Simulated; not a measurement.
Reading a saddle point

A first-order saddle point of CH$_{6}$ClFGe, singlet, PBE0-D4/def2-TZVP, with one imaginary mode of 283i cm⁻¹:

```tsv
atom	x (Å)	y (Å)	z (Å)
Ge1	-0.5021	0.3976	-0.4692
F2	1.3740	1.1663	-1.0098
H3	-0.5651	0.2171	-2.0010
H4	-1.6379	1.3400	-0.0627
C5	-0.2671	-1.3058	0.4072
H6	1.4803	1.4922	-0.0289
Cl7	0.7529	1.5764	1.4769
H8	-0.5357	-1.2314	1.4585
H9	-0.8800	-2.0552	-0.0983
H10	0.7809	-1.5973	0.3275
```

Basis: def2-TZVPP and def2-QZVPP; cores frozen in the correlated methods. Filled d shells of the heavier atoms are correlated. The def2 sets are not built for correlating such inner shells, so the correlated values are less sure here. Extrapolation: Hartree–Fock as exp(−7.88 √X), correlation as X^−2.97.

Which contacts change along the imaginary mode, and what lies on either side? (Judge from chemistry; the calculation decides.)

The calculation gives: The step is CH₅FGe ([CH3][GeH2][F]) + HCl → CH₅ClGe ([CH3][GeH2][Cl]) + HF, with the molecules in contact on both sides. Shortening one way: Ge1–Cl7, F2–H6; lengthening the same way: Ge1–F2, H6–Cl7.
| pair | one side (Å) | saddle (Å) | other side (Å) |
| --- | --- | --- | --- |
| Ge1–Cl7 | 4.14 | 2.60 | 2.19 |
| F2–H6 | 1.83 | 1.04 | 0.93 |
| Ge1–F2 | 1.77 | 2.10 | 3.60 |
| H6–Cl7 | 1.29 | 1.67 | 2.16 |

Which side is lower, and how far does the saddle lie above each? (Judge from chemistry; the value comes from the calculation.)

By the calculation: The side with Ge1–Cl7, F2–H6 short is lower by 0.200 eV; the saddle lies 1.358 eV above it and 1.158 eV above the other (CCSD(T) at an estimated basis limit (MP2 extrapolated from triple and quadruple zeta, plus CCSD(T) − MP2 in triple zeta); electronic energies).

No T1 diagnostic of these runs exceeds 0.012.

Labels in which every atom is bracketed show which atoms are joined, not bond orders.

For scale, one of the runs: CCSD(T)/def2-TZVPP, 236 basis functions, launched by `dft run in.yaml --threads 8 --pin off --events-out ev --progress --plain --max-ram 19148MiB`. The run took 22 s on 8 CPU threads of an Intel Xeon 6975P-C (shared host), with 4.9 GiB of host memory at its peak.
